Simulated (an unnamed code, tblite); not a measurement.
Cost and result up the ladder for Cu(AsMe3)(CN) (C₄H₉AsCuN) (16 atoms). Total charge 0; singlet. Geometry: r2SCAN-D4/def2-SVP.

```xyz
16

Cu    0.297   -0.714    2.154
As    0.004   -0.005    0.011
C     1.607    0.198   -1.073
C    -1.097   -1.127   -1.137
C    -0.842    1.733   -0.222
H     1.347    0.545   -2.084
H     2.128   -0.768   -1.137
H     2.279    0.925   -0.596
H    -0.650   -2.129   -1.204
H    -2.101   -1.221   -0.699
H    -1.174   -0.689   -2.144
H    -1.839    1.717    0.241
H    -0.236    2.502    0.279
H    -0.935    1.975   -1.292
C     0.532   -1.289    3.900
N     0.680   -1.652    5.003
```

The unnamed code on 2 threads of AMD EPYC 7R13 on a shared host and a share (18 GiB) of an NVIDIA H100 80GB HBM3; xTB runs through tblite. Times are rough, summed over both states, and most runs start from the orbitals of an earlier one. PBE0-D4/def2-TZVP serves as the yardstick here, not as an exact answer. The other state is a doublet.

The xTB rows come from tblite. LC-ωPBE has ω = 0.4 bohr⁻¹. HOMO above LUMO, or a gap near zero within one spin, warns that the state may not be the lowest or that an electron is smeared out.

Raw xTB energies of ions are shifted by several eV.

| level | functions | vertical IE (eV) | difference from PBE0-D4/def2-TZVP (eV) | remarks |
| --- | --- | --- | --- | --- |
| LC-ωPBE/def2-TZVP | 302 | 9.47 | 0.34 | – |
| PBE0-D4/def2-TZVP (with forces) | 302 | 9.14 | 0.00 | – |
| GFN1-xTB | 56 | 13.60 | 4.46 | – |
| GFN2-xTB | 47 | 12.35 | 3.21 | – |
| PBE-D4/def2-TZVP | 302 | 9.01 | -0.13 | gap within one spin near zero (+1 doublet) |

Task: Estimate how long each takes.

Result: PBE-D4/def2-TZVP 8.2 s; LC-ωPBE/def2-TZVP 11 s; PBE0-D4/def2-TZVP (with forces) 12 s. On shared hardware such times vary by a factor of up to 3.

Timing: PBE0-D4/def2-TZVP single point in the unnamed code (2 runs), 3.7 to 8 s each on one NVIDIA H100 GPU, with 2 threads. The machines and some GPUs were shared, so the times are rough. The unnamed code was a development build.
